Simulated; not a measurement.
Results of a calculation; reference values are marked as such.
F V, 5 electrons, occupied as [He] 2s2 2p1.

Code: a radial shooting solver on a logarithmic mesh with Libxc functionals. Model: non-relativistic Kohn-Sham, SOGGA, spin-polarised, spherical densities, point nucleus; open shells are filled with parallel spins first.

Energy parts (hartree):
total: -91.86403
kinetic: 91.74144
electron-nucleus: -201.25915
Hartree: 24.96433
exchange-correlation: -7.31065

Orbitals (lengths in bohr, moments of r in powers of bohr):
| orbital | occ. | eigenvalue (hartree) | <r^2> |
|---|---|---|---|
| 1s up | 1 | -28.45583 | 0.04198 |
| 1s down | 1 | -28.40217 | 0.04179 |
| 2s up | 1 | -4.32263 | 0.8242 |
| 2s down | 1 | -4.19461 | 0.8426 |
| 2p up | 1 | -3.69455 | 0.7238 |
| 2p down | 0 | -3.55433 | 0.7478 |

The highest occupied level is 2p up at -100.53 eV. The electron density at the nucleus is 459.1 e/bohr^3. Spin moment in Bohr magnetons: 1. The spin density at the nucleus is -0.0900 e/bohr^3 (1s -0.5908, 2s 0.5008), a Fermi contact field of -4.72 T. Virial ratio -V/T = 2.00134. For comparison, the ionisation energy in NIST's Atomic Spectra Database is 114.25 eV (semi-empirical). In exact Kohn-Sham theory the highest level is minus the ionisation energy, but local and semilocal functionals leave it too shallow, through self-interaction and a potential that decays too fast; potentials with the right tail come closer. The density falls to 0.001 e/bohr^3 at r = 2.07 bohr.

Time and hardware: the run behind this took 0.06 s (wall time) on one thread of Arm Neoverse V2. The host was shared with other jobs, which can slow a run.
